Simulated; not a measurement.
Values are calculated unless marked as measured or tabulated.
All-electron atom: neutral actinium in [Rn] 6d1 7s1.5 7p0.5 (fractional occupations, a model configuration). Level of theory: scalar-relativistic Kohn-Sham, MS2 meta-GGA, spin-unpolarised, spherical densities, finite nucleus; meta-GGA in the generalised Kohn-Sham scheme; Fermi nuclear charge, rms radius 5.6697 fm (a radial shooting solver on a logarithmic mesh with Libxc functionals).

Local quantities along the radius. ELF = 1/(1 + alpha^2) is the electron localisation function; alpha = (tau - tau_W)/tau_unif compares the Pauli kinetic energy density with that of the uniform gas. tau is taken from the large components.

r (bohr)	ELF	alpha
0.001296	0.999	0.02405
0.001814	0.999	0.02914
0.002518	0.999	0.03749
0.003524	0.997	0.05292
0.004892	0.993	0.08274
0.006845	0.978	0.1509
0.009502	0.909	0.3170
0.0133	0.644	0.7434
0.01861	0.352	1.357
0.02583	0.427	1.158
0.03614	0.698	0.6572
0.05018	0.703	0.6506
0.07021	0.391	1.248
0.09825	0.492	1.016
0.1364	0.708	0.6424
0.1909	0.356	1.345
0.2649	0.521	0.9582
0.3708	0.699	0.6560
0.5188	0.333	1.415
0.7202	0.586	0.8398
1.008	0.531	0.9392
1.399	0.382	1.272
1.958	0.671	0.7009
2.718	0.311	1.487
3.803	0.215	1.913
5.322	0.401	1.223
7.387	0.147	2.405
10.34	0.015	8.075
14.35	0.001	32.65

On this mesh the ELF has minima near r = 0.022, 0.083, 0.23, 0.52, 1.2, 3.2 bohr, which separate the shells, and maxima near 0.043 (0.74), 0.14 (0.71), 0.37 (0.70), 0.85 (0.66), 2.0 (0.67), 5.3 (0.40).

Timing: the calculation behind this took 0.18 s of wall time on one thread (processor not recorded).
